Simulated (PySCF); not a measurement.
## Calculated NMR data

Calculated, not measured (PySCF 2.14): geometry from GFN2-xTB, PBE0/pcSseg-1 with gauge-including orbitals. Fast rotation and ring inversion assumed for equivalent nuclei, single conformer, in vacuum, non-relativistic.

Chemical shifts δ = σref − σ; ¹H, ¹³C against TMS, all at this level. Where no couplings were computed, multiplicities follow the n + 1 count of equivalent neighbours, and m marks all less simple cases (inequivalent or close neighbours, rings, F or P nearby). Acid and N–H amide carbonyl carbons lie up to 10 ppm further downfield in solution (hydrogen bonding). Shifts are as computed. Against solution values, carbons near 30 ppm lie about +3 ppm off and those near 130 ppm about +5 ppm. Of 1309 compounds with measured shifts, 239 miss one by over three times the rms of a fit or turn the order of signals round; such compounds aren't used in these exercises. Groups on amide-type nitrogens are kept apart (slow C–N rotation). OH and NH positions are gas-phase values without hydrogen bonding to other molecules.

**1.** `C=C[Si@](Cl)(C#CC)N=C`, C6H8ClNSi. ¹H NMR (600 MHz, computed): δ 8.79 (m, 1H), 8.79 (m, 1H), 6.43 (m, 1H), 6.24 (m, 1H), 5.91 (m, 1H), 2.08 (s, 3H). ¹³C{¹H} NMR (computed): δ 174.8 (CH2), 142.1 (CH), 141.6 (CH2), 113.5 (C), 82.8 (C), 5.7 (CH3).

**2.** `C=N[SiH2][Si@@H](Cl)N([SiH3])[SiH3]`, CH11ClN2Si4. ¹H NMR (600 MHz, computed): δ 8.75 (m, 1H), 8.69 (m, 1H), 5.90 (m, 1H), 5.56 (m, 1H), 5.25 (m, 1H), 4.65 (s, 6H). ¹³C{¹H} NMR (computed): δ 172.8.

**3.** `CN([SiH3])[SiH2]/N=C\C(N)=O`, C3H11N3OSi2. ¹H NMR (600 MHz, computed): δ 8.32 (s, 1H), 5.41 (s, 2H), 5.34 (br, 1H), 5.28 (br, 1H), 4.88 (s, 3H), 2.78 (s, 3H). ¹³C{¹H} NMR (computed): δ 163.8, 160.5, 32.2.

Run times: 3 timed runs behind this (PBE0/pcSseg-1 NMR shielding; inputs of 17 to 20 atoms) needed 59 s to 1.9 min of wall time each, on one thread of Arm Neoverse N1 or Arm Neoverse V2. The hosts were shared, so the times are rough.
